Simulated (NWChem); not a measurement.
|  | SMILES | formula | geometry optimised at |
|---|---|---|---|
| A | [F][Rb] | RbF | PBE-D3(BJ)/def2-SVP |
| B | [NH2][Sn][Cl] | SnNH2Cl, singlet | PBE-D3(BJ)/def2-SVP |
| C | [F][SnH] | SnHF, singlet | PBE0/def2-SVP |
| D | SB(S)S | BH3S3 | PBE0/def2-SVP |

Task: Rank by static isotropic polarisability, lowest first, as NWChem gives it at PBE0/def2-SVPD; def2 core potentials past Kr. Flexible species stand in one conformer each, which need not be the lowest.

Result: A (20.2 bohr³), C (42.7 bohr³), B (67.0 bohr³), D (78.6 bohr³)
